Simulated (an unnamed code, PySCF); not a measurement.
System: PNH, charge 1, multiplicity 1. 
Coordinates optimised at B3LYP-D3(BJ)/def2-TZVP (unnamed code):
```
N
H 1 1.0147
P 1 1.4549 2 180.00
```
Charge +1, spin multiplicity 1.

Property: vertical triplet-singlet gap (E(triplet) - E(singlet); each state is the SCF solution reached for its spin; for the singlet the Hartree-Fock reference is unstable and T1 is 0.019), in kJ/mol. Cores are frozen in MP2, double hybrids, RPA and coupled cluster. Open shells: UHF or UKS. Spin-orbit coupling is left out. No relativistic terms. Basis-set limits of correlation are two-point, X^-3; Hartree-Fock from the larger set. [CCSD(T)-MP2]/basis is that difference in the basis named.

```tsv
level	program	vertical triplet-singlet gap (kJ/mol)
HF/aug-cc-pV(D+d)Z	unnamed code	___
HF/aug-cc-pV(T+d)Z	unnamed code	___
HF/aug-cc-pV(Q+d)Z	unnamed code	300.0
HF/def2-QZVPPD	unnamed code	299.9
M06-2X/def2-TZVPD	PySCF	507.8
MP2/def2-SVPD	unnamed code	517.0
MP2/aug-cc-pV(T+d)Z	unnamed code	509.2
MP2/aug-cc-pV(Q+d)Z	unnamed code	___
RI-MP2/aug-cc-pV(T+d)Z	unnamed code	509.2
SCS-MP2/aug-cc-pV(T+d)Z	unnamed code	499.2
CCSD/aug-cc-pV(Q+d)Z	unnamed code	___
CCSD/def2-QZVPPD	unnamed code	448.0
CCSD/CBS(aug-cc-pV(T+d)Z,aug-cc-pV(Q+d)Z)	unnamed code	450.3
RI-MP2/CBS(def2-TZVPPD,def2-QZVPPD)+[CCSD(T)-MP2]/def2-SVPD	unnamed code	___
CCSD(T)/CBS(aug-cc-pV(T+d)Z,aug-cc-pV(Q+d)Z)	unnamed code	471.4
```

### Question
Complete the blanks.

### Answer

- HF/aug-cc-pV(D+d)Z, vertical triplet-singlet gap (kJ/mol): 309.5
- HF/aug-cc-pV(T+d)Z, vertical triplet-singlet gap (kJ/mol): 301.0
- MP2/aug-cc-pV(Q+d)Z, vertical triplet-singlet gap (kJ/mol): 511.8
- CCSD/aug-cc-pV(Q+d)Z, vertical triplet-singlet gap (kJ/mol): 448.8
- RI-MP2/CBS(def2-TZVPPD,def2-QZVPPD)+[CCSD(T)-MP2]/def2-SVPD, vertical triplet-singlet gap (kJ/mol): 472.2
